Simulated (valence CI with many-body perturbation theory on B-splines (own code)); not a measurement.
The numbers below are computed, except where a source is named.
Ladder of approximations for Cm XXXI

Method: valence CI with perturbative core correlation (CI+MBPT): six valence electrons over a frozen Dirac-Fock core [Kr] 4d10 4f14, a basis of 9 s, 9 p, 8 d, 6 f, 3 g, 1 h functions for each j, with the one-electron correlation potential Σ1 (screened to all orders), the two-electron term Σ2, the three-electron term Σ3, Breit, model QED; selected single and double excitations, second order for the rest, scaled by the run's own slope (own B-spline code, finite nucleus).

The last digits are not significant, and no measured levels were compared; by estimate large intervals hold to a few tenths of a per cent, small ones and those within an open d or f shell to about a per cent. Among the levels kept, up to 320 cm⁻¹ of a level comes from second order outside the variational space, and about a tenth of that is noise between levels of different J, which matters for small intervals. The list stops below the first excitations out of the core.

Each rung adds one term. CI alone is the Dirac-Coulomb CI over the frozen core; QED comes last and gives the full result, which names the levels. Energies are above (5s^2 5p1/2^2 5p3/2^2) J=2 on the same rung, in eV.

Levels are named by their leading jj configuration (3d3/2^4 stands for four electrons in 3d with j = 3/2), which in mixed levels can hold well under half, so a name can repeat and another be missing.

```csv
Level,CI alone,Σ1,Σ2,Σ3,Breit,QED,Full
(5s^2 5p1/2^2 5p3/2^2) J=0,6.08,+0.006,-0.203,-0.031,+0.026,0.000,5.87
(5s^2 5p1/2 5p3/2^3) J=1,88.93,+0.711,+0.643,+0.033,-0.954,+0.039,89.40
(5s^2 5p1/2 5p3/2^3) J=2,91.93,+0.712,+0.556,+0.011,-0.966,+0.038,92.28
(5s^2 5p1/2^2 5p3/2 5d3/2) J=2,114.92,+0.325,+0.196,+0.024,-0.218,-0.200,115.05
(5s^2 5p1/2^2 5p3/2 5d3/2) J=0,116.75,+0.327,+0.079,+0.022,-0.172,-0.197,116.81
(5s^2 5p1/2^2 5p3/2 5d3/2) J=1,117.15,+0.332,+0.061,+0.022,-0.203,-0.203,117.15
(5s^2 5p1/2^2 5p3/2 5d3/2) J=3,117.49,+0.331,+0.170,+0.011,-0.245,-0.199,117.56
(5s^2 5p1/2^2 5p3/2 5d5/2) J=4,132.10,+0.468,+0.188,+0.033,-0.457,-0.158,132.17
(5s^2 5p1/2^2 5p3/2 5d5/2) J=2,134.11,+0.484,+0.054,+0.044,-0.476,-0.186,134.04
(5s^2 5p1/2^2 5p3/2 5d5/2) J=3,142.13,+0.485,-0.744,+0.013,-0.481,-0.164,141.24
(5s^2 5p1/2^2 5p3/2 5d5/2) J=1,144.16,+0.489,-0.529,-0.018,-0.448,-0.165,143.49
(5s 5p1/2^2 5p3/2^3) J=2,167.26,+0.750,+0.311,+0.036,-0.399,-0.744,167.22
(5s 5p1/2^2 5p3/2^3) J=1,175.63,+0.776,-0.243,+0.011,-0.415,-0.741,175.02
(5s^2 5p3/2^4) J=0,183.32,+1.423,+1.115,+0.018,-1.889,+0.074,184.06
```

The middle columns are the shifts that each term adds.

(1) How does the ionisation energy move along the ladder, and which term matters most?

## Answers

(1) CI alone 974.30, + Σ1 976.49, + Σ2 977.52, + Σ3 977.22, + Breit 976.48, + QED 976.36 eV. The largest step is Σ1, 2.20 eV. NIST lists 990 ± 50 eV (theoretical).

Time and hardware: the calculation behind this took 8.6 min of wall time on one thread of Intel Xeon at 2.3 GHz. The host was shared, so the time is rough.
